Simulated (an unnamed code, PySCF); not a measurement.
Gas-phase reaction (SMILES): C[Si](F)(F)F + Cl (HCl) → C[Si](F)(F)Cl [chloro-difluoro-methylsilane] + F (HF); hydrogen chloride cleaves one Si-F bond, a model of a ligand-exchange step.

Structures are relaxed separately at B3LYP-D3(BJ)/def2-TZVP in the unnamed code. Correlated levels leave the core frozen unless marked. Spin-orbit coupling is left out. Non-relativistic. CBS(X,Y): correlation extrapolated as X^-3; Hartree-Fock from the larger set. [CCSD(T)-MP2]/basis is that difference in the basis named. Thermal terms are rigid-rotor harmonic-oscillator values from B3LYP-D3(BJ) frequencies (unnamed code or PySCF) at 298.15 K and 1 atm. 1 Eh = 627.5095 kcal/mol.

```json
[
 {"species": "C[Si](F)(F)F", "E, RI-MP2/CBS(aug-cc-pV(T+d)Z,aug-cc-pV(Q+d)Z)+[CCSD(T)-MP2]/aug-cc-pV(T+d)Z (unnamed code) (Eh)": "-628.54566", "E, r2SCAN-D4/def2-TZVPD (unnamed code + dftd4) (Eh)": "-629.16080", "H - E (Eh)": "0.05319"},
 {"species": "Cl (HCl)", "E, RI-MP2/CBS(aug-cc-pV(T+d)Z,aug-cc-pV(Q+d)Z)+[CCSD(T)-MP2]/aug-cc-pV(T+d)Z (unnamed code) (Eh)": "-460.37874", "E, r2SCAN-D4/def2-TZVPD (unnamed code + dftd4) (Eh)": "-460.78611", "H - E (Eh)": "0.01000"},
 {"species": "C[Si](F)(F)Cl", "E, RI-MP2/CBS(aug-cc-pV(T+d)Z,aug-cc-pV(Q+d)Z)+[CCSD(T)-MP2]/aug-cc-pV(T+d)Z (unnamed code) (Eh)": "-988.50974", "E, r2SCAN-D4/def2-TZVPD (unnamed code + dftd4) (Eh)": "-989.47912", "H - E (Eh)": "0.05226"},
 {"species": "F (HF)", "E, RI-MP2/CBS(aug-cc-pV(T+d)Z,aug-cc-pV(Q+d)Z)+[CCSD(T)-MP2]/aug-cc-pV(T+d)Z (unnamed code) (Eh)": "-100.39388", "E, r2SCAN-D4/def2-TZVPD (unnamed code + dftd4) (Eh)": "-100.44728", "H - E (Eh)": "0.01259"}
]
```

Problem. Work out ΔE and ΔH at 298.15 K at the first level, then ΔH at the second.

Solution. 
1. ΔE = [(-988.50974) + (-100.39388)] - [(-628.54566) + (-460.37874)] = 0.02078 Eh = 13.0 kcal/mol at RI-MP2/CBS(aug-cc-pV(T+d)Z,aug-cc-pV(Q+d)Z)+[CCSD(T)-MP2]/aug-cc-pV(T+d)Z.
2. The terms H - E add up to 0.00166 Eh, so ΔH = (0.02078 + (0.00166))×627.5095 = 14.1 kcal/mol.
3. At r2SCAN-D4/def2-TZVPD the same steps give ΔE = 12.9 and ΔH = 13.9 kcal/mol, a shift of -0.2 from the first level.
4. These values are not checked against measurement here, since the tables used lack a sound gas-phase enthalpy of formation for at least one species.
